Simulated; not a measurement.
```yaml
crystal:
  periodic: [false, false, false]
  atoms:
    - {symbol: Si, position_ang: [-0.007014, -0.013520, 0.257015]}
    - {symbol: H, position_ang: [-0.068962, -0.131111, 1.761496]}
    - {symbol: N, position_ang: [1.672036, -0.075734, -0.224698]}
    - {symbol: C, position_ang: [2.145678, -0.784686, -1.395161]}
    - {symbol: C, position_ang: [2.667112, 0.678624, 0.525405]}
    - {symbol: C, position_ang: [3.661062, -0.188491, 1.309095]}
    - {symbol: H, position_ang: [2.580742, -0.096308, -2.162113]}
    - {symbol: H, position_ang: [2.929608, -1.541313, -1.155658]}
    - {symbol: H, position_ang: [1.302702, -1.327398, -1.867070]}
    - {symbol: H, position_ang: [3.228149, 1.359500, -0.164182]}
    - {symbol: H, position_ang: [2.133056, 1.351370, 1.233757]}
    - {symbol: H, position_ang: [4.389525, 0.441895, 1.859345]}
    - {symbol: H, position_ang: [3.127257, -0.826198, 2.044405]}
    - {symbol: H, position_ang: [4.241800, -0.856624, 0.639502]}
    - {symbol: N, position_ang: [-0.728607, 1.505161, -0.221562]}
    - {symbol: C, position_ang: [-0.160333, 2.393874, -1.213179]}
    - {symbol: C, position_ang: [-1.997323, 1.913717, 0.366518]}
    - {symbol: C, position_ang: [-1.897244, 3.105643, 1.327160]}
    - {symbol: H, position_ang: [-0.832343, 2.525522, -2.097551]}
    - {symbol: H, position_ang: [0.053292, 3.413299, -0.812940]}
    - {symbol: H, position_ang: [0.800161, 1.978788, -1.577599]}
    - {symbol: H, position_ang: [-2.733055, 2.148016, -0.444036]}
    - {symbol: H, position_ang: [-2.425602, 1.041534, 0.909974]}
    - {symbol: H, position_ang: [-2.892532, 3.364931, 1.743147]}
    - {symbol: H, position_ang: [-1.217732, 2.869775, 2.172409]}
    - {symbol: H, position_ang: [-1.505053, 4.011373, 0.819716]}
    - {symbol: N, position_ang: [-0.896403, -1.347408, -0.438963]}
    - {symbol: C, position_ang: [-1.772869, -1.224077, -1.584956]}
    - {symbol: C, position_ang: [-0.719904, -2.688334, 0.102331]}
    - {symbol: C, position_ang: [-1.946633, -3.241230, 0.839107]}
    - {symbol: H, position_ang: [-1.413389, -1.822227, -2.459058]}
    - {symbol: H, position_ang: [-2.816613, -1.555539, -1.371582]}
    - {symbol: H, position_ang: [-1.824980, -0.162977, -1.899677]}
    - {symbol: H, position_ang: [-0.427124, -3.392793, -0.717005]}
    - {symbol: H, position_ang: [0.147646, -2.670736, 0.799796]}
    - {symbol: H, position_ang: [-1.749280, -4.261054, 1.228806]}
    - {symbol: H, position_ang: [-2.215044, -2.587688, 1.695167]}
    - {symbol: H, position_ang: [-2.831786, -3.307587, 0.172848]}
basis:
  gaussian: {orbitals: def2-TZVP}
magnetization: {spin_polarized: true, initial_magnetization: 2}
hamiltonian: {xc: pbe0, dispersion: d4}
scf: {omitted_lower_state_checks: [starts]}
output: {orbitals: {seedname: orbitals}}
```

```sh
$ dft run in.yaml --threads 4 --pin off --events-out ev --progress --plain --max-ram 6963MiB
```

Q: Does this run fit into the memory that it is given?

A: No. It has 559 basis functions, and the program plans for 10 GiB where 7 GiB are given.

The PBE0-D4/def2-TZVP single point behind this (38 atoms in its input) lasted 28 s of wall time on 4 threads of Arm Neoverse N1. The host was shared, so the time is rough. The program was a development build.
